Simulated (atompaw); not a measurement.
**Building the PAW (atompaw) potential for ytterbium (Yb) (LDA (PW92), scalar-relativistic).**

Yb, PAW, made with atompaw 4.2.0.5 (LDA (PW92), scalar-relativistic). Core [Kr] 4d10 4f13, reference 5s2 5p6 5d0 6s0 6p0 (charge +3). Waves: 5s (bound): rc 2.20 bohr; 6s (bound, empty): rc 3.00 bohr; 5p (bound): rc 2.00 bohr; 6p (bound, empty): rc 3.00 bohr; 5d (bound, empty): rc 3.00 bohr; 5d channel at -1.5 Ry: rc 3.00 bohr. Local part: bessel scheme, radius 2.45 bohr. Core correction: smooth core density matched at 2.95 bohr. Augmentation charge: sinc compensation charge, radius 1.50 bohr; PAW radius 3.00 bohr; waves and projectors: custom polynom vanderbiltortho.

Calculated quality:

| Property | Result |
| --- | --- |
| Cutoffs needed | 18 Ry and 35 Ry (the cutoffs (Ry, on a coarse ladder) from which the occupation-weighted sum of valence levels, in a spherical-Bessel basis at the reference potential, stays within 10 and 1 mRy of its value at 400 Ry) |
| Ghost test | no extra level below or beside the all-electron valence levels (s, p, d, f tested) (spherical-Bessel basis up to 400 Ry, 20 bohr box) |
| Lowest eigenvalue of the overlap operator | 0.49 (s channel) |
| Overlap eigenvalues printed by atompaw (projector basis) | 0.00331, 0.401, 0.598, 13.5, 58.3, 447 |
| Share of each valence orbital outside the PAW sphere | 5s 0 %, 6s 41 %, 5p 1 %, 6p 66 %, 5d 11 % |

Generation and tests took about 12 s on one core of a shared server CPU.
